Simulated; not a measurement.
Born–Oppenheimer molecular dynamics of Cl$_{3}$H$_{3}$Sn (7 atoms, charge 0, multiplicity 1). It starts at the highest image of a converged band. Of that band: Neighbouring images differ by up to 1.2 eV, so the band resolves the path poorly. A vibrational analysis at the climbing image gives one clearly imaginary mode, 1056i cm⁻¹: a first-order saddle point.

These are results of RKS BLYP-D4/def2-SVP, not measurements.

```json
{
 "ensemble": "NVE (velocity Verlet)",
 "time step": "0.5 fs",
 "steps asked": "200",
 "starting velocities drawn for": "300 K",
 "seed": "5821"
}
```

First frame:

```xyz
7
Properties=species:S:1:pos:R:3
Sn 0.209 -0.207 -0.100
H -0.104 0.051 1.871
Cl 2.417 0.114 -0.919
H -0.594 1.305 -0.421
Cl -1.105 -1.820 -1.250
Cl 1.126 -2.180 1.620
H 0.353 -0.822 2.051
```

Problem. How far do the bonds stretch over the last three quarters of this one trajectory? (Pairs bonded in most of those frames.)

Solution. 
```json
{"bond": "Sn1–H2", "mean (Å)": "1.751", "spread (Å)": "0.107", "shortest": "1.58", "longest": "1.91"}
{"bond": "Sn1–Cl3", "mean (Å)": "2.421", "spread (Å)": "0.030", "shortest": "2.36", "longest": "2.46"}
{"bond": "Sn1–H4", "mean (Å)": "1.738", "spread (Å)": "0.037", "shortest": "1.67", "longest": "1.79"}
{"bond": "Sn1–Cl5", "mean (Å)": "2.395", "spread (Å)": "0.017", "shortest": "2.37", "longest": "2.43"}
{"bond": "Cl6–H7", "mean (Å)": "1.325", "spread (Å)": "0.080", "shortest": "1.20", "longest": "1.44"}
```

Mean temperature of the second half: 1590 K. The conserved energy stayed within 0.41 meV per atom of its start (net change -0.36 meV per atom), so the integration is sound. The kinetic energy rose, since the run started high on the potential surface and went downhill. It ends in pieces (Cl2H2Sn + ClH), so much of that is their flight and rotation, not heat. A run of 0.1 ps of so small a system gives no equilibrium averages. The orbitals stay closed-shell, which can raise the energy where a bond breaks towards radicals; this wasn't checked here.

Time of the run: 3 min on 2 threads of Intel(R) Xeon(R) 6975P-C (Granite Rapids) (shared host), peak memory 0.16 GiB.
